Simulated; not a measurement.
Starting geometry of a relaxation: ZnH2 (intended: SMILES [ZnH2]), every atom displaced at random, sigma 0.30 A.

```xyz
3

Zn     0.1510    -0.2729    -0.4504
H     -0.1151    -1.3608     0.5858
H     -0.0359     1.6337    -0.1354
```
Charge 0, spin multiplicity 1.

The numbers are results of B3LYP (VWN5)-D3(BJ)/def2-TZVP, restricted, not measurements.

After 5 energy evaluations the energy has fallen by 1.25 eV and the intended bonds are there. Against the start: Newly counted as bonds: Zn1–H3 (1.94 → 1.54 Å). The end point (D∞h): minimum.

Final geometry:
```xyz
3

Zn    -0.0001     0.0001     0.0003
H     -0.0471    -1.4952     0.3848
H      0.0472     1.4951    -0.3851
```

Bonds are judged by distance (1.2 times the sum of covalent radii, 1.32 for bridging hydrogen, 1.5 where pieces are held stiffly; atoms across a flat four-ring of two O, N, S or halogen bridges, and doubly bridged s-block atoms, are not joined).
